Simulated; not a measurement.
Consider the ligand exchange at the Si–O bond: `C=C[Si](N)(Cl)O[SiH3]` + `OC(O)O` → `OC(O)O[SiH3]` + `C=C[Si](N)(O)Cl`.

Program: an electronic-structure code. Geometries: PBE0-D4/def2-TZVP. ΔE: electronic, gas phase. CBS: MP2 limit from def2 TZ/QZ plus the TZ coupled-cluster correction, frozen cores. Each species was taken in one conformer, which may not be the lowest.

`C=C[Si](N)(Cl)O[SiH3]`:

Cartesian coordinates in Å:
```
C -0.921 0.137 2.355
C -1.068 -0.806 1.429
Si -0.333 -0.680 -0.254
N 0.626 -2.035 -0.598
Cl -1.786 -0.686 -1.719
O 0.423 0.762 -0.337
Si 0.947 1.892 -1.401
H -0.362 1.046 2.153
H -1.353 0.044 3.348
H -1.638 -1.699 1.675
H 0.767 -2.359 -1.539
H 1.356 -2.334 0.028
H 1.894 2.780 -0.683
H -0.196 2.691 -1.911
H 1.644 1.248 -2.545
```

`OC(O)O`:

Z-matrix (Å, degrees):
```
C
O 1 1.384
O 1 1.401 2 106.2
O 1 1.375 2 109.5 3 -122.4
H 1 1.099 2 112.0 3 120.8
H 2 0.962 1 107.5 3 -30.2
H 3 0.962 1 108.1 2 178.5
H 4 0.965 1 106.9 2 49.0
```

`OC(O)O[SiH3]`:

Cartesian coordinates in Å:
```
O -1.030 1.261 -0.032
C -0.806 0.057 -0.661
O -0.808 0.256 -2.031
O 0.422 -0.517 -0.312
Si 1.004 -0.481 1.241
H -0.516 1.927 -0.506
H -1.618 -0.610 -0.342
H -0.231 -0.409 -2.418
H -0.052 -0.887 2.203
H 1.519 0.861 1.609
H 2.117 -1.459 1.249
```

`C=C[Si](N)(O)Cl`:

Cartesian coordinates in Å:
```
C 0.998 -1.168 -1.182
C 1.197 -0.416 -0.103
Si -0.149 0.555 0.711
N -1.655 -0.071 0.217
O -0.112 2.162 0.395
Cl 0.182 0.475 2.742
H 1.801 -1.728 -1.654
H 0.017 -1.254 -1.641
H 2.201 -0.361 0.316
H -2.486 0.460 0.427
H -1.833 -1.060 0.303
H -0.161 2.406 -0.531
```

```tsv
species	SCS-MP2/def2-QZVPP energy (Eh)
`C=C[Si](N)(Cl)O[SiH3]`	-1248.71943
`OC(O)O`	-265.86762
`OC(O)O[SiH3]`	-556.15920
`C=C[Si](N)(O)Cl`	-958.41897
```

**Question.** Work out ΔE.

**Answer.** ΔE = (-556.15920) + (-958.41897) − (-1248.71943) − (-265.86762) = 0.00888 Eh = +23.3 kJ/mol. CCSD(T)/CBS gives +22.6 kJ/mol.

Largest T1 diagnostic among the species: 0.012.

In def2-TZVPP, CCSD(T) changes the Hartree–Fock value by −6.6 kJ/mol (the triples alone add −1.4 kJ/mol) and MP2 changes it by −6.7 kJ/mol. From PBE to PBE0 (25 % exact exchange), in def2-TZVPP and without D4, ΔE moves by +3.2 kJ/mol. The D4 term adds +3.1 kJ/mol with B3LYP and +2.2 kJ/mol with PBE0; it sums over pairs of atoms, weighted by their polarisabilities, and B3LYP, whose exchange is more repulsive, gets the larger term.

B3LYP here is the variant with VWN-RPA as its local correlation; programs differ in this.

Wall-clock times of runs on species here (8 to 15 atoms): PBE0-D4/def2-TZVPP single point (4 runs), 1.9 to 6 s each on 2 to 4 threads, plus one NVIDIA H100 GPU for 2 of the runs; MP2/def2-QZVPP single point (4 runs), 4.1 to 28 s each on 2 to 4 threads, plus one NVIDIA H100 GPU for 2 of the runs; PBE0-D4/def2-TZVP relaxation (4 runs), 13 s to 2.7 min each on 2 to 4 threads, plus one NVIDIA H100 GPU for 2 of the runs; CCSD(T)/def2-TZVPP single point (4 runs), 5.5 s to 2.7 min each on 2 to 4 threads, plus one NVIDIA H100 GPU for 2 of the runs; PBE0-D4/def2-TZVP vibrational analysis, 61 s on 2 threads. They ran on various AMD EPYC and Arm Neoverse processors. The hosts and some GPUs were shared with other jobs. The program was a development build.
